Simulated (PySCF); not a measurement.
Spectrum to structure. Computed with TDDFT CAM-B3LYP/def2-SVPD, vertical, gas phase, core orbitals frozen in the response (PySCF). Geometries: GFN2-xTB, one conformer each.

```json
{"state": "S1", "λ (nm)": "250.3", "f": "0.130"}
{"state": "S2", "λ (nm)": "236.3", "f": "0.262"}
{"state": "S3", "λ (nm)": "193.0", "f": "0.279"}
{"state": "S4", "λ (nm)": "188.0", "f": "0.0071"}
{"state": "S5", "λ (nm)": "184.9", "f": "0.443"}
{"state": "S6", "λ (nm)": "176.7", "f": "0.0006"}
{"state": "S7", "λ (nm)": "172.6", "f": "0.0001"}
{"state": "S8", "λ (nm)": "169.9", "f": "0.011"}
```

Triplets computed (Tamm–Dancoff): 3.24, 4.37, 4.52 eV.

**Question.** Which structure fits? All have the formula C8H7F.
A. `C#CC1=CC(C)=C[C@@H]1F`
B. `C#CC1=C[C@@H]2C[C@]2(F)C1`
C. `C#C/C(F)=C/C=C\C=C`
D. `C#C/C=C(F)\C=C\C=C`
E. `C=CC1=CC=C(F)C=C1`

**Answer.** E. Its S1 lies at 4.95 eV; the nearest of the others has S1 at 5.30 eV. S1 is HOMO→LUMO (52%), HOMO→LUMO+1 (32%), HOMO-1→LUMO (10%). Löwdin shares by element: HOMO carbon 61% or more (atoms not listed hold the other 39%); LUMO carbon 57% or more (atoms not listed hold the other 43%). At the same level the other candidates give, for their lowest levels:
- `C#CC1=CC(C)=C[C@@H]1F`: 311 nm (f 0.161); 246 nm (f 0.003); 209 nm (f 0.005); 205 nm (f 0.072); 198 nm (f 0.023); T1 2.30 eV; HOMO -7.62, LUMO -0.78 eV
- `C#C/C(F)=C/C=C\C=C`: 287 nm (f 1.127); 231 nm (f 0.000); 220 nm (f 0.000); 216 nm (f 0.004); 207 nm (f 0.102); T1 2.22 eV; HOMO -7.38, LUMO -1.02 eV
- `C#CC1=C[C@@H]2C[C@]2(F)C1`: 234 nm (f 0.310); 221 nm (f 0.000); 203 nm (f 0.000); 189 nm (f 0.012); 188 nm (f 0.005); T1 3.29 eV; HOMO -7.97, LUMO 0.12 eV
- `C#C/C=C(F)\C=C\C=C`: 289 nm (f 0.999); 236 nm (f 0.000); 220 nm (f 0.138); 213 nm (f 0.000); 198 nm (f 0.002); T1 2.26 eV; HOMO -7.49, LUMO -1.11 eV

Shape of the structure used: `[CH2:1]=[CH:2][c:3]1[cH:4][cH:5][c:6]([F:7])[cH:8][cH:9]1`: C1–C2–C3–C4 180°.

Timing: 5 timed runs behind this (TDDFT CAM-B3LYP/def2-SVPD; inputs of 16 atoms) took 48 to 80 s of wall time each (median 72 s), on one thread of Arm Neoverse V1 or Arm Neoverse V2 (where recorded). Some hosts were shared with other jobs, which can slow a run.
